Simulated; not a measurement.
**Which method gave which barrier?**

Saddle point of C2H10AlN, closed shell (C₂H₈AlN ([CH3][N]([CH3])[AlH2]) + H₂ → C₂H₇N (CNC) + AlH₃ (still joined by a long Al–N bond); bonds formed: Al1–H8, N2–H7; bonds broken: H7–H8; bonds weakened to dative contacts: Al1–N2), PBE0-D4/def2-TZVP structure:

```
14
angstrom
Al -1.2997 0.9337 0.7168
N 0.1039 -0.0742 -0.0585
C 0.6320 -1.2490 0.5978
C 0.3462 -0.0536 -1.4834
H -2.1594 1.7773 -0.3139
H -1.8263 0.3799 2.1055
H 0.4610 1.1709 0.6102
H 0.1766 1.9573 1.1055
H 0.5022 -1.1703 1.6796
H 0.1248 -2.1661 0.2692
H 1.7027 -1.3715 0.3927
H 0.0053 0.8923 -1.9127
H -0.1851 -0.8642 -2.0024
H 1.4157 -0.1625 -1.7065
```

Computed with an electronic-structure code (basis: def2-TZVPP, with def2-QZVPP for the basis limit); correlated methods freeze the cores. Extrapolation: Hartree–Fock as exp(−7.88 √X), correlation as X^−2.97. Four methods, as single points on the PBE0-D4 structures, gave these electronic barriers from the start structure: 16.58, 18.85, 21.56, 28.81 kcal/mol.

Task: The methods were, in alphabetical order, BHLYP-D4, BLYP-D4, HF, PBE0-D4. Which gave which? (A judgement: the text doesn't fix the answer.)

Result: The calculation gives: PBE0-D4 16.58; BLYP-D4 18.85; BHLYP-D4 21.56; HF 28.81 kcal/mol. For comparison, CCSD(T) at an estimated basis limit (MP2 extrapolated from triple and quadruple zeta, plus CCSD(T) − MP2 in triple zeta) gives 20.76 kcal/mol.

No T1 diagnostic of these runs exceeds 0.013.

Labels in which every atom is bracketed show which atoms are joined, not bond orders.

For scale, one of the runs: CCSD(T)/def2-TZVPP, 275 basis functions, launched by `dft run in.yaml --threads 4 --pin off --events-out ev --progress --plain --max-ram 9574MiB`. The run took 3.2 min on 4 CPU threads of an Arm Neoverse V1 (shared host), with 7.4 GiB of host memory at its peak.
